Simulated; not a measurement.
Program: an electronic-structure code.

Input file:

```yaml
crystal:
  periodic: [false, false, false]
  atoms:
    - { symbol: Sn, position_ang: [0.025105, -0.024852, -0.051152] }
    - { symbol: Cl, position_ang: [-0.157981, -0.013183, 2.318676] }
    - { symbol: H, position_ang: [1.651823, 0.04841, -0.58863] }
    - { symbol: O, position_ang: [-0.891459, 1.57075, -0.819604] }
    - { symbol: H, position_ang: [-1.852209, 1.524095, -0.644264] }
    - { symbol: O, position_ang: [-0.941336, -1.681546, -0.621892] }
    - { symbol: H, position_ang: [-1.298343, -2.120073, 0.176666] }
basis:
  gaussian: { orbitals: def2-SVP }
hamiltonian:
  xc: pbe
md:
  timestep: 2.5
  n_steps: 25
  ensemble: nvt_nose_hoover
  temperature: 200.0
  initial_velocities: maxwell_boltzmann
  seed: 348528
  dt: 0.5
```

Command:

```bash
$ dft run input.yaml --threads 1 --pin off --max-ram 2048MiB --backend cpu --events-out ev --progress --plain --runs-dir out
```

Q: Does this input run?

A: The input was rejected before any iteration.

```
Error: YAML parse error: error: line 22 column 3: unknown field `dt`, expected one of timestep, n_steps, ensemble, temperature, temperature_schedule, friction, pressure, stress_2d, fix_cell, beads, quantum_up_to, nose_hoover, initial_velocities, initial_site_velocities, seed, constraints, density_extrapolation, masses
  --> <input>:22:3
   |
20 |   initial_velocities: maxwell_boltzmann
21 |   seed: 348528
22 |   dt: 0.5
   |   ^ unknown field `dt`, expected one of timestep, n_steps, ensemble, temperature, temperature_schedule, friction, pressure, stress_2d, fix_cell, beads, quantum_up_to, nose_hoover, initial_velocities, initial_site_velocities, seed, constraints, density_extrapolation, masses
```

Cost: the PBE/def2-SVP dynamics run behind this (7 atoms in its input) lasted 0.03 s of wall time on one thread of Arm Neoverse N1. The host was shared, and the program was a development build.
